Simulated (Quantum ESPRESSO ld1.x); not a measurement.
The numbers below are computed, except where a source is named.
One sound ld1.x (Quantum ESPRESSO 7.5) input for neutral radium gives E = -23093.224 hartree in 38 iterations:

```
 &input
    zed=88.0,
    iswitch=1,
    rel=0,
    dft='PBESOL',
    config='[Rn] 7s2',
    prefix='ld1',
    max_out_wfc=37,
    file_charge='ld1.rho',
 /
```

Changed or added lines, one case at a time, and what came of them:

- noscf=.true.: ran as typed. With noscf the program prints the levels of a bare nucleus, with no screening and no total energy; they are not those of the atom.
- rel=2 cau_fact=64.79: crashed. The program stops in dirsol with "no classical turning point found": with c below Z the Dirac equation of a point nucleus has no 1s solution.
- rel=3: refused. The program stops in ld1_readin with "wrong rel": rel takes 0, 1 or 2.
- dx=0.001: refused. The program stops in do_mesh with "ndmx is too small": the mesh holds 3500 points at most, so dx, xmin and rmax must fit that.
- beta=1.5: harmless. The Broyden-type mixing copes: 43 iterations against 38, same energy.
- dft='R2SCAN': refused. The program stops in set_dft_from_name with "libxc needed for this functional": this build has no Libxc.
- tr2=1e-2: inaccurate. The cycle stops early, after 17 iterations, and the energy is off by -0.8176 hartree against the sound run.
